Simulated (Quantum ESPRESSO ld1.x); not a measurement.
Results of a calculation; reference values are marked as such.
The run below uses ld1.x (Quantum ESPRESSO 7.5).

```
 &input
    zed=10.0,
    iswitch=1,
    rel=0,
    lsd=1,
    dft='PW',
    config='[He] 2s0 2p0',
    verbosity='high',
    prefix='ld1',
    max_out_wfc=37,
    file_charge='ld1.rho',
 /
```

Command: `OMP_NUM_THREADS=1 ld1.x < ld1.in > ld1.out`

Output (excerpt):

```
     Program LD1 v.7.5 starts

     --------------------------- All-electron run ----------------------------

     atomic number is 10.00
     dft =PW   lsd =1 sic =0 latt =0  beta=0.20 tr2=1.0E-14
     Exchange-correlation= PW
                           (   1   4   0   0   0   0   0)
     mesh =1739 r(mesh) =  99.62518 a.u. xmin = -7.00 dx = 0.00800
     1 Ry =  13.60569312 eV

     n l     nl                  e(Ry)          e(Ha)          e(eV)
     1 0     1S 1( 1.00)     -82.956783173     -41.478391587  -1128.6845343
     2 0     2S 1( 0.00)     -18.099008012      -9.049504006   -246.2495488
     2 1     2P 1( 0.00)     -17.228782507      -8.614391253   -234.4095277
     1 0     1S 2( 1.00)     -82.956783173     -41.478391587  -1128.6845343
     2 0     2S 2( 0.00)     -18.099008012      -9.049504006   -246.2495488
     2 1     2P 2( 0.00)     -17.228782507      -8.614391253   -234.4095277

     final scf error:  3.4E-17 reached in  12 iterations

     Etot =    -186.423561 Ry,     -93.211781 Ha,   -2536.421765 eV
     Total magnetization:    0.00 Bohr mag.

     Ekin =     186.130658 Ry,      93.065329 Ha,    2532.436615 eV
     Encl =    -385.836214 Ry,    -192.918107 Ha,   -5249.569117 eV
     Eh   =      23.977544 Ry,      11.988772 Ha,     326.231101 eV
     Exc  =     -10.695549 Ry,      -5.347775 Ha,    -145.520364 eV
```

Run on one thread of a shared host, so times are rough (Intel(R) Xeon(R) Processor @ 2.60GHz): 0.54 s of CPU time, 0.58 s wall, 12 iterations on 1739 mesh points.
